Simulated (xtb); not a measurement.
xtb input (GFN2-xTB):

```bash
xtb mol.xyz --gfn 2 --ohess tight --chrg 0 --uhf 1
```
mol.xyz:
```
20

C      3.18855980     0.12185659     0.05165851
C      1.84273732    -0.64137274    -0.01438663
C      0.68245433     0.37196197     0.00978005
C     -0.62123118    -0.34394961    -0.06882306
C     -1.79607837     0.56770501    -0.00284044
C     -3.18562622    -0.09227203    -0.08849809
O     -4.21803279     0.85773657    -0.02618544
H      3.29111433     0.80859493    -0.77118183
H      3.30426575     0.70030557     1.01265661
H      4.04927754    -0.64791543     0.01938844
H      1.82143269    -1.24556520    -0.94615262
H      1.81668880    -1.35404847     0.80946399
H      0.75103499     1.07475357    -0.78104195
H      0.72684770     0.96971713     0.95147185
H     -0.78070873    -1.05307267     0.76028156
H     -0.66868610    -0.99753582    -0.99306613
H     -1.77771089     1.21825908     0.88943753
H     -1.73181606     1.31832122    -0.82280804
H     -3.30355022    -0.77551370     0.75357133
H     -3.29222884    -0.68082486    -1.03153588
```

Output:

```
           -------------------------------------------------
          |                Calculation Setup                |
           -------------------------------------------------

           -------------------------------------------------
          |                 G F N 2 - x T B                 |
           -------------------------------------------------

        Reference                      10.1021/acs.jctc.8b01176
      * Hamiltonian:
        H0-scaling (s, p, d)           1.850000    2.230000    2.230000
        zeta-weighting                 0.500000
      * Dispersion:
        s8                             2.700000
        a1                             0.520000
        a2                             5.000000
        s9                             5.000000
      * Repulsion:
        kExp                           1.500000    1.000000
        rExp                           1.000000
      * Coulomb:
        alpha                          2.000000
        third order                    shell-resolved
        anisotropic                    true
        a3                             3.000000
        a5                             4.000000
        cn-shift                       1.200000
        cn-exp                         4.000000
        max-rad                        5.000000

          ...................................................
          :                      SETUP                      :
          :.................................................:
          :  # basis functions                  41          :
          :  # atomic orbitals                  41          :
          :  # shells                           27          :
          :  # electrons                        43          :
          :  max. iterations                   250          :
          :  Hamiltonian                  GFN2-xTB          :
          :  restarted?                      false          :
          :  GBSA solvation                  false          :
          :  PC potential                    false          :
          :  electronic temp.          300.0000000     K    :
          :  accuracy                    1.0000000          :
          :  -> integral cutoff          0.2500000E+02      :
          :  -> integral neglect         0.1000000E-07      :
          :  -> SCF convergence          0.1000000E-05 Eh   :
          :  -> wf. convergence          0.1000000E-03 e    :
          :  Broyden damping             0.4000000          :
          :  net charge                          0          :
          :  unpaired electrons                  1          :
          ...................................................

 iter      E             dE          RMSdq      gap      omega  full diag
   1    -23.6422872 -0.236423E+02  0.307E+00   12.06       0.0  T
   2    -23.7016084 -0.593212E-01  0.189E+00   10.98       1.0  T
   3    -23.7080371 -0.642869E-02  0.105E+00   11.72       1.0  T
   4    -23.7085876 -0.550478E-03  0.209E-01   11.89       1.0  T
   5    -23.7087803 -0.192690E-03  0.108E-01   11.90       1.0  T
   6    -23.7088106 -0.302863E-04  0.449E-02   11.87       1.0  T
[...]
eigval :      257.63   316.60   432.02   515.33   523.92   762.77
eigval :      781.53   848.82   938.70   947.54  1009.40  1011.66
eigval :     1059.78  1097.77  1108.46  1127.43  1130.74  1191.44
eigval :     1206.56  1221.24  1243.89  1262.90  1283.16  1284.74
eigval :     1304.36  1343.29  1357.31  1376.28  1417.11  1468.93
eigval :     1494.97  1496.17  1500.62  1503.81  1506.74  2507.24
eigval :     2617.53  2952.90  2961.32  2969.92  2971.31  2977.64
eigval :     2978.17  2983.94  2989.90  3031.82  3034.67  3039.87
 reduced masses (amu)
   1:  7.39   2: 12.20   3: 10.27   4: 10.26   5: 10.61   6: 11.59   7: 10.60   8:  6.71
   9: 10.84  10:  7.63  11:  6.93  12:  2.15  13:  9.57  14: 11.73  15:  9.01  16: 10.92
  17:  5.07  18:  1.95  19:  2.16  20:  2.86  21:  6.43  22:  2.64  23: 10.14  24:  1.44
  25: 10.11  26:  8.21  27:  8.64  28:  2.46  29:  7.80  30:  7.38  31:  5.63  32:  3.37
  33:  3.33  34:  3.21  35:  2.05  36:  2.13  37:  4.09  38:  6.30  39:  5.85  40:  5.52
  41:  3.18  42:  1.91  43:  1.87  44:  1.98  45:  1.83  46:  1.53  47:  1.66  48:  1.91
  49:  1.45  50:  1.92  51:  1.95  52:  1.47  53:  2.00  54:  1.57  55:  1.92  56:  1.51
  57:  1.51  58:  1.96  59:  1.86  60:  1.33
 IR intensities (km·mol⁻¹)
   1:  1.36   2:  0.43   3:  0.06   4:  0.66   5:  1.22   6:  1.38   7:  2.95   8: 12.32
   9:  3.14  10:  3.72  11:  0.43  12:  0.00  13:  6.86  14:  1.25  15:  4.65  16: 10.88
  17: 95.81  18:  3.90  19:  8.38  20:  0.29  21:  3.15  22:  5.91  23: 22.79  24:  0.53
  25:  0.24  26:  0.14  27:  0.01  28:  1.36  29:  3.37  30: 45.49  31:  0.66  32:  4.74
  33:  0.04  34:  8.43  35:  0.34  36:  0.00  37:  5.62  38: 36.27  39: 13.17  40:  0.97
  41:  1.10  42:  7.72  43:  0.12  44:  0.27  45:  0.17  46:  2.87  47:  1.64  48: 16.79
  49: 22.75  50:  9.90  51:  0.49  52:  9.25  53:  1.22  54: 32.36  55:118.12  56: 25.75
  57: 89.93  58: 58.05  59: 54.83  60: 32.61
 Raman intensities (Ä⁴*amu⁻¹)
   1:  0.00   2:  0.00   3:  0.00   4:  0.00   5:  0.00   6:  0.00   7:  0.00   8:  0.00
   9:  0.00  10:  0.00  11:  0.00  12:  0.00  13:  0.00  14:  0.00  15:  0.00  16:  0.00
  17:  0.00  18:  0.00  19:  0.00  20:  0.00  21:  0.00  22:  0.00  23:  0.00  24:  0.00
Molecule has the following symmetry elements: (sigma)
It seems to be the Cs point group
  25:  0.00  26:  0.00  27:  0.00  28:  0.00  29:  0.00  30:  0.00  31:  0.00  32:  0.00
  33:  0.00  34:  0.00  35:  0.00  36:  0.00  37:  0.00  38:  0.00  39:  0.00  40:  0.00
  41:  0.00  42:  0.00  43:  0.00  44:  0.00  45:  0.00  46:  0.00  47:  0.00  48:  0.00
  49:  0.00  50:  0.00  51:  0.00  52:  0.00  53:  0.00  54:  0.00  55:  0.00  56:  0.00
  57:  0.00  58:  0.00  59:  0.00  60:  0.00
 output can be read by thermo (or use thermo option).
 writing <g98.out> molden fake output.
 recommended (thermochemical) frequency scaling factor: 1.0
           -------------------------------------------------
          |             Thermodynamic Functions             |
           -------------------------------------------------

cs  symmetry found (for desy threshold:  0.10E+00) used in thermo

          ...................................................
          :                      SETUP                      :
          :.................................................:
          :  # frequencies                          54      :
          :  # imaginary freq.                       0      :
          :  linear?                             false      :
          :  only rotor calc.                    false      :
          :  symmetry                               cs      :
          :  rotational number                       1      :
          :  scaling factor                  1.0000000      :
          :  rotor cutoff                   50.0000000 cm⁻¹ :
          :  imag. cutoff                  -20.0000000 cm⁻¹ :
          :.................................................:

    mode    ω/cm⁻¹     T·S(HO)/kcal·mol⁻¹    T·S(FR)/kcal·mol⁻¹   T·S(vib)
   ------------------------------------------------------------------------
       1     55.52    -1.37457 ( 60.33%)    -1.02532 ( 39.67%)    -1.23601
       2     73.68    -1.20827 ( 82.50%)    -0.94155 ( 17.50%)    -1.16160
       3    105.68    -0.99782 ( 95.23%)    -0.83474 (  4.77%)    -0.99004
       4    117.42    -0.93692 ( 96.82%)    -0.80356 (  3.18%)    -0.93268
       5    128.82    -0.88357 ( 97.78%)    -0.77610 (  2.22%)    -0.88119
       6    234.67    -0.54946 ( 99.79%)    -0.59846 (  0.21%)    -0.54956
       7    257.63    -0.50023 ( 99.86%)    -0.57082 (  0.14%)    -0.50033
   ------------------------------------------------------------------------

   temp. (K)  partition function   enthalpy   heat capacity  entropy
                                   cal/mol     cal/K/mol   cal/K/mol   J/K/mol
 298.15  VIB   745.                 4078.213     25.386     26.151
         ROT  0.318E+06              888.752      2.981     28.162
         INT  0.237E+09             4966.965     28.366     54.313
         TR   0.984E+27             1481.254      4.968     39.735
         TOT                        6448.2193    33.3346    94.0479   393.4966

       T/K    H(0)-H(T)+PV         H(T)/Eh          T*S/Eh         G(T)/Eh
   ------------------------------------------------------------------------
    298.15    0.102759E-01    0.185844E+00    0.446852E-01    0.141159E+00
   ------------------------------------------------------------------------

         :::::::::::::::::::::::::::::::::::::::::::::::::::::
         ::                  THERMODYNAMIC                  ::
         :::::::::::::::::::::::::::::::::::::::::::::::::::::
         :: total free energy         -23.311310654581 Eh   ::
         ::.................................................::
         :: total energy              -23.452469815816 Eh   ::
         :: zero point energy           0.175568478317 Eh   ::
         :: G(RRHO) w/o ZPVE           -0.034409317082 Eh   ::
         :: G(RRHO) contrib.            0.141159161235 Eh   ::
         :::::::::::::::::::::::::::::::::::::::::::::::::::::

optimized geometry written to: xtbopt.xyz

           -------------------------------------------------
          | TOTAL ENERGY              -23.452469815816 Eh   |
          | TOTAL ENTHALPY            -23.266625445988 Eh   |
          | TOTAL FREE ENERGY         -23.311310654581 Eh   |
Note: The following floating-point exceptions are signalling: IEEE_UNDERFLOW_FLAG IEEE_DENORMAL
normal termination of xtb
          | GRADIENT NORM               0.000170831497 Eh/α |
          | HOMO-LUMO GAP              11.811029231971 eV   |
           -------------------------------------------------

------------------------------------------------------------------------
------------------------------------------------------------------------
 total:
 SCF:
 ANC optimizer:
 analytical hessian:
```
